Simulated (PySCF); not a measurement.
Highest harmonic wavenumber (cm⁻¹) of eight silicon and germanium compounds: PBE-D3(BJ) beside PBE0-D3(BJ), computed with PySCF for isolated molecules in the bases named; differences from unrounded values. The eight are the first of their class met in an unordered collection, after screening for sound electronic states; none was chosen by its value. Each level has its own optimised geometry.

```
molecule                                                basis  PBE0-D3(BJ)  PBE-D3(BJ)  difference
---------------------------------------------------  --------  -----------  ----------  ----------
H₈N₂OSi₂, SMILES N[SiH2][Si@@H](N)O                  def2-SVP         3918        3734        -183
Se(SeH)(OSiH3) (H4OSe2Si), SMILES [SeH][Se]O[SiH3]   def2-SVP         2401        2278        -122
FH₇N₂Si₂, SMILES N[SiH2]N[SiH2]F                     def2-SVP         3717        3582        -135
C₂H₇ClFNSi, SMILES CC[Si@](N)(F)Cl                   def2-SVP         3722        3593        -129
C₃H₈N₂Si, SMILES N1C[Si@](C)(C=1)N                   def2-SVP         3728        3593        -136
Ge(H)2(Me)(NH2) (CH7GeN), SMILES [GeH2]([NH2])[CH3]  def2-SVP         3667        3522        -145
C3H4O2Si, SMILES O=C1C=C[SiH2]O1                     def2-SVP         3241        3147         -94
C3H12Si3, SMILES C1[SiH](CC1)[SiH2][SiH3]            def2-SVP         3162        3073         -89
```

PBE-D3(BJ) lies below PBE0-D3(BJ) in 8 and above it in 0 of the eight; the mean signed difference is -129 and the largest -183 cm⁻¹.
